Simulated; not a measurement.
Species: Au. Configuration: [Xe] 4f14 5d10 6s1 (the NIST ground configuration). Calculated with a radial shooting solver on a logarithmic mesh with Libxc functionals: Dirac Kohn-Sham, PBE, spin-unpolarised, spherical densities, finite nucleus; Fermi nuclear charge, rms radius 5.4371 fm.

Unscreened Slater integrals over Kohn-Sham orbitals (eV). Large and small components are both included.

\begin{tabular}{lr}
integral & value \\ \hline
F0(6s1/2,6s1/2) & 8.5921 \\
F0(6s1/2,5d5/2) & 10.277 \\
G2(6s1/2,5d5/2) & 2.6079 \\
F0(6s1/2,5d3/2) & 10.385 \\
G2(6s1/2,5d3/2) & 2.3679 \\
F0(6s1/2,5p3/2) & 10.900 \\
G1(6s1/2,5p3/2) & 0.75313 \\
F0(5d5/2,5d5/2) & 15.031 \\
F2(5d5/2,5d5/2) & 7.5409 \\
F4(5d5/2,5d5/2) & 4.9156 \\
F0(5d5/2,5d3/2) & 15.410 \\
F2(5d5/2,5d3/2) & 7.7480 \\
G2(5d5/2,5d3/2) & 7.7356 \\
G4(5d5/2,5d3/2) & 5.0526 \\
F0(5d5/2,5p3/2) & 17.650 \\
F2(5d5/2,5p3/2) & 8.4600 \\
G1(5d5/2,5p3/2) & 10.115 \\
G3(5d5/2,5p3/2) & 6.2159 \\
F0(5d3/2,5d3/2) & 15.816 \\
F2(5d3/2,5d3/2) & 7.9899 \\
F0(5d3/2,5p3/2) & 18.253 \\
F2(5d3/2,5p3/2) & 8.9484 \\
G1(5d3/2,5p3/2) & 10.919 \\
G3(5d3/2,5p3/2) & 6.7156 \\
F0(5p3/2,5p3/2) & 22.190 \\
F2(5p3/2,5p3/2) & 11.926 \\
\end{tabular}

Run time: the run behind this needed 0.23 s on one thread (processor not recorded).
